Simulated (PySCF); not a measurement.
Species: C₈H₁₅P.
SMILES with atom numbers: `[CH3:1][CH2:2][P:3]([CH3:4])[C:5]1=[CH:6][CH2:7][CH2:8][CH2:9]1`

Cartesian coordinates in Å at the GFN2-xTB level; atoms count from 1:
```
atom  x, y, z in Å
C1    -2.233   -0.398   -1.014
C2    -2.071   -0.940    0.399
P3    -0.914   -0.003    1.531
C4    -1.517    1.725    1.257
C5     0.564    0.000    0.474
C6     1.282    1.035    0.047
C7     2.507    0.606   -0.704
C8     2.622   -0.890   -0.370
C9     1.219   -1.306    0.097
H10   -2.792   -1.108   -1.622
H11   -1.263   -0.233   -1.480
H12   -2.777    0.543   -1.013
H13   -3.040   -0.973    0.905
H14   -1.691   -1.965    0.371
H15   -2.554    1.783    1.585
H16   -1.439    2.023    0.214
H17   -0.924    2.400    1.873
H18    1.048    2.076    0.182
H19    2.366    0.770   -1.777
H20    3.391    1.168   -0.400
H21    2.966   -1.479   -1.220
H22    3.334   -1.026    0.445
H23    1.246   -2.000    0.938
H24    0.660   -1.787   -0.711
```

NICS is the negative of the GIAO shielding at a point without a nucleus: at the ring centre (0) and 1 Å above and below it (1); zz is the component along the ring normal. Level: GIAO PBE0/pcSseg-1 (PySCF, non-relativistic, gas phase) on the GFN2-xTB geometry, one conformer.

Ring bond lengths (Å), with Mayer bond orders in brackets: C5–C6 1.329 (1.82), C6–C7 1.500 (1.03), C7–C8 1.537 (1.04), C8–C9 1.537 (1.04), C9–C5 1.509 (1.01).

Give the NICS values of each ring in ppm.

```json
{"ring": "C5–C6–C7–C8–C9", "type": "5-membered carbocycle; formal bonds 1 double, 4 single", "NICS(0)": "-1.8", "NICS(1), two faces": "-3.5 / -2.6", "NICS(1)zz, two faces": "-3.3 / -1.6", "rms pucker (Å)": "0.09", "centre to ring atoms, mean (Å)": "1.26"}
```

What can be read from them?

- C5–C6–C7–C8–C9: mean NICS(1)zz -2.4 ppm, near zero. C7, C8, C9 have four or more neighbours; no verdict on aromaticity is drawn.

What is the mean of the two in-plane components of NICS at the first NICS(1) probe listed for ring C5–C6–C7–C8–C9, 1 Å off the ring?

The isotropic value is a third of the trace: (3 × -3.5 − (-3.3))/2 = -3.6 ppm.

List the ring angles and the Hirshfeld charges of the ring atoms.

- C5–C6–C7–C8–C9: C5 111.0° (-0.055 e), C6 112.3° (-0.055 e), C7 103.4° (-0.072 e), C8 105.1° (-0.065 e), C9 103.8° (-0.073 e); sum 535.6° against 540° for a flat convex ring.

How shielded are the nuclei of the rings and their hydrogens (means over atoms taken as equivalent)?

| atoms | environment | σ isotropic (ppm) |
| --- | --- | --- |
| C5 | fully substituted alkene carbon | 32.8 |
| C6 | alkene CH carbon | 46.2 |
| C7 | allylic carbon | 148.5 |
| C8 | ring CH2 carbon | 159.1 |
| C9 | allylic carbon | 147.7 |
| H18 | vinylic hydrogen | 25.90 |
| H19 (×2) | methylene hydrogen | 29.11 |
| H21 (×2) | methylene hydrogen | 29.69 |
| H23 (×2) | methylene hydrogen | 29.31 |

On one thread, Arm Neoverse V1 (aarch64), on a shared host, this took 65 s (grids of density and orbitals included) and 1.1 GiB of memory at its peak. This is the whole shielding run at PBE0/pcSseg-1, SCF included.
